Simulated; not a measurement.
Q: These are the eigenvalues of the occupied orbitals of an atom or ion with whole-number occupations (hartree). Calculated with a radial shooting solver on a logarithmic mesh with Libxc functionals: Dirac Kohn-Sham, LDA (Slater exchange, VWN5 correlation), spin-unpolarised, spherical densities, finite nucleus; Fermi nuclear charge, rms radius of each element as measured or else 0.836 A^(1/3) + 0.57 fm.

1s1/2: -7747.845
2s1/2: -1602.981
2p1/2: -1569.336
2p3/2: -1080.456
3s1/2: -433.3619
3p1/2: -415.3836
3p3/2: -296.4379
3d3/2: -266.7208
3d5/2: -247.3776
4s1/2: -126.2248
4p1/2: -117.0743
4p3/2: -82.76971
4d3/2: -68.20093
4d5/2: -62.89425
4f5/2: -43.81692
4f7/2: -42.23660
5s1/2: -34.15316
5p1/2: -29.92483
5p3/2: -19.79885
5d3/2: -13.55949
5d5/2: -12.16659
6s1/2: -6.93584
6p1/2: -5.31672
5f5/2: -4.71484
5f7/2: -4.40078
6p3/2: -3.00181
6d3/2: -1.07661
6d5/2: -0.87024
7s1/2: -0.77855
7p1/2: -0.39375
7p3/2: -0.15677

Which element is it, and in what charge state? The configuration may be excited. Open shells, if any, are shared by 2j + 1.

A: Z = 116, livermorium, charge 0: Lv in [Rn] 5f14 6d10 7s2 7p4. The list shows which subshells hold electrons but not how many an open one holds; the 1s level, -7747.8 hartree, gives Z - s = 124.5 by -(Z - s)^2/2, which with screening and relativity narrows Z to a few neighbours, and the depths of the outer levels then fix element, charge and occupations together.

Run time: the calculation behind this took 0.26 s (wall time) on one thread (processor not recorded).
